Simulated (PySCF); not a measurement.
ORD: `[C@H]([C@@H](C(C)=S)C)(C)F`, C$_{6}$H$_{11}$FS

Molfile (atoms numbered from 1):
```
C6H11FS
     RDKit          3D

 19 18  0  0  0  0  0  0  0  0999 V2000
   -2.2794   -0.5172    0.4557 C   0  0  0  0  0  0  0  0  0  0  0  0
   -1.3902   -0.3695   -0.7223 C   0  0  0  0  0  0  0  0  0  0  0  0
   -1.7940   -0.9765   -2.1762 S   0  0  0  0  0  0  0  0  0  0  0  0
   -0.0564    0.3057   -0.5468 C   0  0  1  0  0  0  0  0  0  0  0  0
   -0.1044    1.4987    0.4074 C   0  0  0  0  0  0  0  0  0  0  0  0
    0.9677   -0.7584   -0.0854 C   0  0  1  0  0  0  0  0  0  0  0  0
    2.4072   -0.2723   -0.1212 C   0  0  0  0  0  0  0  0  0  0  0  0
    0.6686   -1.1530    1.2063 F   0  0  0  0  0  0  0  0  0  0  0  0
   -3.1332   -1.1442    0.2120 H   0  0  0  0  0  0  0  0  0  0  0  0
   -1.7271   -0.9547    1.2875 H   0  0  0  0  0  0  0  0  0  0  0  0
   -2.6406    0.4585    0.7820 H   0  0  0  0  0  0  0  0  0  0  0  0
    0.2801    0.6365   -1.5346 H   0  0  0  0  0  0  0  0  0  0  0  0
   -0.2466    1.1689    1.4331 H   0  0  0  0  0  0  0  0  0  0  0  0
    0.8234    2.0615    0.3492 H   0  0  0  0  0  0  0  0  0  0  0  0
   -0.9185    2.1652    0.1324 H   0  0  0  0  0  0  0  0  0  0  0  0
    0.8526   -1.6586   -0.7041 H   0  0  0  0  0  0  0  0  0  0  0  0
    2.6630    0.0517   -1.1252 H   0  0  0  0  0  0  0  0  0  0  0  0
    2.5485    0.5511    0.5731 H   0  0  0  0  0  0  0  0  0  0  0  0
    3.0696   -1.0841    0.1697 H   0  0  0  0  0  0  0  0  0  0  0  0
  1  2  1  0
  2  3  2  0
  2  4  1  0
  4  5  1  0
  4  6  1  0
  6  7  1  0
  6  8  1  0
  1  9  1  0
  1 10  1  0
  1 11  1  0
  4 12  1  6
  5 13  1  0
  5 14  1  0
  5 15  1  0
  6 16  1  6
  7 17  1  0
  7 18  1  0
  7 19  1  0
M  END
```

The calculation used PySCF, TDDFT CAM-B3LYP/def2-SVPD circular dichroism and optical rotation, one conformer, gas phase. Geometry: GFN2-xTB.

The molecule is flexible and this is one conformer; a measurement averages over conformers. States above about 7.7 eV (minus the energy of the highest occupied orbital) lie near or above the ionisation threshold and depend on the basis.

Stereocentres: C4 S, C6 R.

(1) Give the optical rotatory dispersion at 633, 589.3 nm.

Results:

(1) [α] in deg dm⁻¹ (g/mL)⁻¹:
| λ (nm) | origin-invariant length gauge | modified velocity gauge | length gauge (centre of mass) | isotropic polarisability (au) |
| --- | --- | --- | --- | --- |
| 633 | -467.4 | -495.4 | -468.5 | 97.1 |
| 589.3 | -709.3 | -752.0 | -710.7 | 97.6 |

The shortest wavelength is close to the first absorption, where this undamped response comes out too large.

**Question.** And for the mirror image at 589.3 nm?

**Answer.** +709.3 deg dm⁻¹ (g/mL)⁻¹ (origin-invariant length gauge): the same size and the opposite sign.

**Question.** What is the molar rotation [Φ] = [α]·M/100 of the geometry above at 589.3 nm?

**Answer.** With M = 134.21 g/mol, -952.0 deg cm² dmol⁻¹ (origin-invariant length gauge).

The first excitation lies at 2.55 eV (487 nm) with R = -5.6 × 10⁻⁴⁰ esu² cm² (velocity form).

Time and hardware: the PySCF run behind this (19 atoms in its input) took 5.4 min on one thread of Arm Neoverse V1, with a peak memory of 1.2 GiB. The host was shared with other jobs.
